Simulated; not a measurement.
Reactions of `[SiH3][SbH2]`.

Calculated with an electronic-structure code (gas phase, PBE0-D4/def2-TZVP geometries, no zero-point term in ΔE). CBS: MP2 limit from def2 TZ/QZ plus the TZ coupled-cluster correction, frozen cores. This one scheme is used for every species. DFT in def2-TZVPP. Elements past krypton have def2 core potentials. For As, I, Sb outer-core shells are correlated without core-valence functions, which leaves a few kJ/mol of doubt a bond. Scalar relativity is left out up to krypton. Each species was taken in one conformer, which may not be the lowest.

```tsv
reaction	CCSD(T)/CBS(def2) (eV)
`[SiH3][SbH2]` + `C[SiH]([SiH3])[AsH2]` → `C[SiH]([SiH3])[SbH2]` + `[SiH3][AsH2]`	?
`[SiH3][SbH2]` + `O[SiH2][SiH2]O` → `O[SiH2][SiH2]O[SiH3]` + `[SbH3]`	-0.68
`[SiH3][SbH2]` + `C#CCBCC` → `CC[SiH2][SbH2]` + `BCC#C`	?
`[SiH3][SbH2]` + `CB(F)F` → `FB(F)[CH2][SbH2]` + SiH₄	0.46
`[SiH3][SbH2]` + `OCOB[SiH3]` → `OC[SiH2][SbH2]` + `OB[SiH3]`	-0.35
`[SiH3][SbH2]` + `CS[SiH3]` → `[SiH3][SbH][SiH3]` + CH₃SH	0.12
`[SiH3][SbH2]` + `C#CF` → `[F][SbH][SiH3]` + `C#C`	-1.70
`[SiH3][SbH2]` + `OI` → `[SbH2][I]` + `O[SiH3]`	-2.98
`[SiH3][SbH2]` + `NC(O)O` → `OC(O)N[SiH3]` + `[SbH3]`	-0.01
`[SiH3][SbH2]` + `[CH3][AlH][N]=C=O` → `[CH3][AlH][SiH2][SbH2]` + `N=C=O`	?
```

(1) Fill in the missing values. (An estimate is asked.)

Largest T1 diagnostic: 0.018, for `N=C=O`.

Results:

(1) Computed: `[SiH3][SbH2]` + `C[SiH]([SiH3])[AsH2]` → `C[SiH]([SiH3])[SbH2]` + `[SiH3][AsH2]`: -0.02 eV; `[SiH3][SbH2]` + `C#CCBCC` → `CC[SiH2][SbH2]` + `BCC#C`: +0.14 eV; `[SiH3][SbH2]` + `[CH3][AlH][N]=C=O` → `[CH3][AlH][SiH2][SbH2]` + `N=C=O`: +1.29 eV.

Wall times of runs on species here (3 to 15 atoms): PBE0-D4/def2-TZVPP single point (30 runs), 0.35 to 16 s each; PBE0-D4/def2-TZVP relaxation (30 runs), 1.9 s to 3.7 min each; CCSD(T)/def2-TZVPP single point (30 runs), 1 s to 20 min each; PBE0-D4/def2-TZVP vibrational analysis (25 runs), 3.5 s to 5.2 min each. They ran on 2 to 4 threads of various AMD EPYC, Arm Neoverse and Intel Xeon processors (where recorded). Some hosts were shared with other jobs. The program was a development build.
